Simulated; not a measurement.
The numbers below are computed, except where a source is named.
All-electron atom: Po+ in [Hg] 6p3.

Code: a radial shooting solver on a logarithmic mesh with Libxc functionals. Model: non-relativistic Kohn-Sham, exchange-only PBE, spin-polarised, spherical densities, point nucleus; open shells are filled with parallel spins first (spin-orbit coupling, left out, can overturn this in heavy ions); relativity is left out, which matters for an element this heavy.

Energy parts (eV):
part                   energy
total              -562590.45
kinetic             562590.45
electron-nucleus  -1337484.08
Hartree             222413.71
exchange            -10110.54

Orbitals (lengths in bohr, moments of r in powers of bohr; <r^-3> diverges for s and p1/2; r(90%) holds 90 % of the orbital's charge):
orbital,occ.,eigenvalue (eV),r(90%),<r^4>,<r^-3>
1s up,1,-83084.92,0.0320,4.734e-07,-
1s down,1,-83084.87,0.0320,4.734e-07,-
2s up,1,-14090.29,0.116,0.00007533,-
2s down,1,-14090.27,0.116,0.00007533,-
2p up,3,-13582.93,0.103,0.00004697,21150
2p down,3,-13582.89,0.103,0.00004697,21150
3s up,1,-3404.013,0.277,0.002505,-
3s down,1,-3403.989,0.277,0.002505,-
3p up,3,-3161.184,0.269,0.002197,4680
3p down,3,-3161.153,0.269,0.002197,4680
3d up,5,-2707.850,0.242,0.001436,841.5
3d down,5,-2707.822,0.242,0.001436,841.5
4s up,1,-781.3587,0.589,0.05271,-
4s down,1,-781.3084,0.589,0.05270,-
4p up,3,-673.6227,0.599,0.05573,1143
4p down,3,-673.5682,0.599,0.05571,1143
4d up,5,-474.2585,0.618,0.06244,184.7
4d down,5,-474.2007,0.618,0.06242,184.7
4f up,7,-202.6015,0.660,0.08237,43.52
4f down,7,-202.5385,0.660,0.08231,43.53
5s up,1,-143.8227,1.28,1.186,-
5s down,1,-143.6689,1.28,1.181,-
5p up,3,-106.4447,1.38,1.588,225.9
5p down,3,-106.2726,1.38,1.572,226.1
5d up,5,-44.7538,1.73,3.906,26.08
5d down,5,-44.3734,1.71,3.699,26.42
6s up,1,-20.8257,3.28,50.49,-
6s down,1,-18.4289,3.29,50.98,-
6p up,3,-13.0318,3.96,106.1,23.12
6p down,0,-10.5476,4.12,123.7,22.99

The highest occupied level is 6p up at -13.032 eV. The spin density at the nucleus is -2.040 e/bohr^3 (1s -0.127, 2s 0.024, 3s 0.038, 4s -0.011, 5s 0.026, 6s -1.990). The density falls to 0.001 e/bohr^3 at r = 4.48 bohr. Virial ratio -V/T = 2.00000. Summed over all electrons, <r^2> = 66.93 bohr^2, which gives a Langevin (diamagnetic) susceptibility term of -53 x 10^-6 cm^3/mol. The electron density at the nucleus is 4.264e+05 e/bohr^3.

Run time: the run behind this needed 0.45 s (wall time) on one thread (processor not recorded).
